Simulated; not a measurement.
Input (PBE0/def2-TZVP):

Input:
```yaml
crystal:
  periodic: [false, false, false]
  atoms:
    - {symbol: Sn, position_ang: [-0.00000000, 0.00000000, 0.00000000]}
    - {symbol: F, position_ang: [1.58922849, -0.94987449, -0.00796182]}
    - {symbol: F, position_ang: [0.02791970, 1.85123663, -0.01075104]}
    - {symbol: F, position_ang: [-1.61714819, -0.90136214, 0.01871286]}
basis:
  gaussian:
    orbitals: def2-TZVP
hamiltonian:
  xc: {name: PBE0}
total_charge: 1
```

End of the output:

```
integrals: 0.05 GiB planned
929 factors; their error is unknown
mean field: 0.49 GiB planned
mean field evaluation 1: about -13952.3811 eV, gradient 1.1e2 eV
mean field evaluation 2: about -13888.6065 eV, gradient 2.3e2 eV
mean field evaluation 4: about -13969.7376 eV, gradient 4.2e0 eV
mean field evaluation 8: about -13969.7613 eV, gradient 1.2e-1 eV
mean field evaluation 16: about -13969.8657 eV, gradient 1.2e-4 eV
mean field -13969.86572977 eV, -513.3830964539 hartree, gradient 1.5e-5 eV, S^2 0.000000; 0 other end points of the search recorded, 0 dependent functions left out
reference -13969.86574912 eV, -513.3830971651 hartree; 24, 24 occupied and 119, 119 virtual orbitals, 929 factors
Total energy: -13969.86574912 eV, -513.3830971651 hartree
```
